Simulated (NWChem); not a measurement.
CH₇AlS; SMILES of its parts S.[CH3][AlH2]

```xyz
10

Al    -0.7746    -0.8192     0.0000
H     -1.5858    -0.6674     1.3850
H     -1.5861    -0.6658    -1.3846
C      0.9448    -1.8081    -0.0001
H      1.5588    -1.6098    -0.9048
H      0.7548    -2.9041     0.0135
H      1.5701    -1.5901     0.8923
S      0.1009     1.6227     0.0002
H      1.0397     1.4853     0.9804
H      1.0353     1.4865    -0.9846
```
Atoms are numbered in this order, from 1.

Computed with NWChem. Pople sets run with spherical d functions. All runs use the structure optimised with PBE-D3(BJ)/def2-SVP. Level M06-L/6-31G*: energy and gradient on several grids; changes count from the extra-fine grid, which is no exact limit either.

```csv
grid,size of the energy change (μHa),largest change of a gradient component (μHa/bohr),"time, medium = 1 (rough)"
xcoarse,700,4000,about 1
coarse,100,1000,about 1
medium,< 10,300,about 1
fine,< 10,200,about 1
xfine,< 10,< 30,2
```
